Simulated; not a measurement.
C₂H₉GaSi, SMILES `[SiH3]C[CH2][GaH2]`, 13 atoms. Charge 0, multiplicity 1. Correlated methods include outer-core shells of Ga, which these sets cover unevenly. Scalar relativity is left out up to krypton. All runs use 4 threads of an Arm Neoverse V1 on a shared host. Correlated methods freeze the cores.

Question: How many basis functions does each run have, and how long does it take? direct RPA on PBE orbitals/def2-TZVPP energy; RKS PBE0-D4/def2-TZVPP energy; RKS ωB97M-V/def2-SVP energy; RKS PBE0-D4/def2-SVP energy; RKS PBE0-D4/def2-TZVP frequencies; RKS revPBE-D4/def2-TZVPP energy; RHF-MP2/def2-QZVPP energy; RKS ωB97M-V/def2-QZVPP energy; RKS PBE0-D4/def2-QZVPP energy; RHF-CCSD(T)/def2-TZVPP energy; RKS BHLYP-D4/def2-TZVPP energy; RKS B3LYP-D4/def2-TZVPP energy and forces. (Best estimate.)

Answer: Computed: Other jobs shared the machine, so times are rough.

| level | job | functions | wall time | peak host memory (GiB) |
| --- | --- | --- | --- | --- |
| RKS PBE0-D4/def2-SVP | energy | 123 | 1.8 s | 0.29 |
| RKS revPBE-D4/def2-TZVPP | energy | 278 | 3 s | 0.42 |
| RKS PBE0-D4/def2-TZVPP | energy | 278 | 4.8 s | 0.85 |
| RKS BHLYP-D4/def2-TZVPP | energy | 278 | 4.9 s | 0.88 |
| RKS ωB97M-V/def2-SVP | energy | 123 | 6.5 s | 0.45 |
| direct RPA on PBE orbitals/def2-TZVPP | energy | 278 | 7.5 s | 0.76 |
| RKS B3LYP-D4/def2-TZVPP | energy and forces | 278 | 8 s | 0.95 |
| RKS PBE0-D4/def2-QZVPP | energy | 543 | 15 s | 2.5 |
| RKS ωB97M-V/def2-QZVPP | energy | 543 | 33 s | 2.8 |
| RHF-MP2/def2-QZVPP | energy | 543 | 40 s | 4.3 |
| RKS PBE0-D4/def2-TZVP | frequencies | 201 | 3.8 min | 0.62 |
| RHF-CCSD(T)/def2-TZVPP | energy | 278 | 4.9 min | 7.5 |

B3LYP here is the variant with VWN-RPA as its local correlation; programs differ in this.
